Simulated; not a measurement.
Neutral californium, 98 electrons, occupied as [Hg] 5f10 6p5.5 7s2 6d0.5 (fractional occupations, a model configuration).

Method: Dirac Kohn-Sham, PBE, spin-unpolarised, spherical densities, finite nucleus; open shells fill j = l - 1/2 first; Fermi nuclear charge, rms radius 5.84 fm (estimated from 0.836 A^(1/3) + 0.57 fm); computed with a radial shooting solver on a logarithmic mesh with Libxc functionals.

Energy parts (hartree):
| part | energy |
|---|---|
| total | -33075.2760 |
| kinetic | 41981.3826 |
| electron-nucleus | -86743.8015 |
| Hartree | 12226.3647 |
| exchange-correlation | -539.2218 |

Orbitals (lengths in bohr, moments of r in powers of bohr; r(max) is where P^2 peaks):
orbital,occ.,eigenvalue (hartree),<r^2>,<1/r>,<r>,r(max),small-component weight
1s1/2,2,-4965.121,0.0002182,137.7,0.01240,0.007213,1.48e-01
2s1/2,2,-950.3133,0.003177,35.37,0.05117,0.04398,3.53e-02
2p1/2,2,-919.6955,0.002152,35.41,0.04100,0.03075,3.55e-02
2p3/2,4,-726.1798,0.003309,24.53,0.05208,0.04050,2.92e-02
3s1/2,2,-244.6553,0.02061,12.77,0.1336,0.1246,1.22e-02
3p1/2,2,-230.3744,0.01836,12.70,0.1250,0.1148,1.22e-02
3p3/2,4,-185.0515,0.02440,9.809,0.1448,0.1340,1.03e-02
3d3/2,4,-162.4435,0.01816,9.713,0.1244,0.1025,1.02e-02
3d5/2,6,-153.6006,0.01974,9.171,0.1301,0.1075,9.79e-03
4s1/2,2,-64.56308,0.09429,5.481,0.2887,0.2764,4.55e-03
4p1/2,2,-57.93893,0.09317,5.376,0.2858,0.2716,4.45e-03
4p3/2,4,-45.75062,0.1192,4.387,0.3240,0.3081,3.73e-03
4d3/2,4,-35.23872,0.1167,4.213,0.3182,0.2949,3.52e-03
4d5/2,6,-33.05084,0.1247,4.022,0.3293,0.3050,3.35e-03
4f5/2,6,-19.20239,0.1142,3.778,0.3132,0.2557,3.01e-03
4f7/2,8,-18.60284,0.1179,3.706,0.3185,0.2600,2.94e-03
5s1/2,2,-14.70686,0.3898,2.477,0.5903,0.5649,1.55e-03
5p1/2,2,-12.00278,0.4169,2.366,0.6091,0.5772,1.45e-03
5p3/2,4,-8.90903,0.5342,1.989,0.6898,0.6505,1.18e-03
5d3/2,4,-4.94011,0.6534,1.769,0.7584,0.6917,9.72e-04
5d5/2,6,-4.48056,0.7025,1.693,0.7863,0.7149,9.13e-04
6s1/2,2,-2.09345,1.905,1.030,1.305,1.190,3.73e-04
6p1/2,2,-1.29686,2.393,0.9117,1.457,1.291,2.97e-04
6p3/2,3.5,-0.81916,3.402,0.7449,1.733,1.505,2.08e-04
5f5/2,6,-0.22042,1.721,1.154,1.172,0.8640,4.60e-04
5f7/2,4,-0.16088,1.897,1.114,1.222,0.8824,4.33e-04
7s1/2,2,-0.15936,16.79,0.3261,3.842,3.234,3.80e-05
6d3/2,0.5,-0.05743,13.87,0.4027,3.328,2.219,5.77e-05
7p1/2,0,-0.05503,32.35,0.2362,5.281,4.230,1.84e-05
6d5/2,0,-0.03993,17.73,0.3607,3.740,2.420,4.56e-05
7p3/2,0,-0.03212,48.86,0.1916,6.485,5.160,1.22e-05

The highest occupied level is 6d3/2 at -1.563 eV. The electron density at the nucleus is 1.028e+07 e/bohr^3. The density falls to 0.001 e/bohr^3 at r = 5.14 bohr. Summed over all electrons, <r^2> = 93.60 bohr^2, which gives a Langevin (diamagnetic) susceptibility term of -74.1 x 10^-6 cm^3/mol.

The run behind this needed 0.32 s (wall time) on one thread (processor not recorded).
